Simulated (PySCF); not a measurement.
## Working out the ionisation energy of At

At [Xe] 4f14 5d10 6s2 6p5 (2P) → At⁺ [Xe] 4f14 5d10 6s2 6p4 (3P). All numbers are calculated (PySCF 2.14, a scalar-relativistic core potential, in aug-cc-pV5Z-PP with ECP60MDF). Frozen: 5s2 5p6 5d10. Energies in hartree (1 hartree = 27.21139 eV):

```
             part   At (lower)  At⁺ (upper)
              UHF  -261.361478  -261.031757
MP2 opposite-spin    -0.097564    -0.071894
    MP2 same-spin    -0.024978    -0.018895
```

**Question.** What does Hartree-Fock give?

**Answer.** (-261.031757) − (-261.361478) = 0.329721 hartree = 8.972 eV.

**Question.** What do MP2 and SCS-MP2 (6/5 opposite-spin, 1/3 same-spin) give?

**Answer.** The opposite-spin parts differ by 0.699 eV and the same-spin parts by 0.166 eV. MP2: 8.972 + (0.699) + (0.166) = 9.837 eV. SCS-MP2: 8.972 + 1.2 × (0.699) + (0.166)/3 = 9.866 eV.

Reference: 9.318 eV (measured; NIST Atomic Spectra Database, ionization energies), between the lowest levels; spin-orbit coupling is absent from the calculation.

What remains against the reference includes basis incompleteness, the frozen core and correlation beyond second order.

Two of the runs behind this (PySCF) took 1 s of wall time each, on 2 threads of Arm Neoverse V2. The hosts were shared with other jobs. Work shared with other runs, such as the integrals, isn't counted.
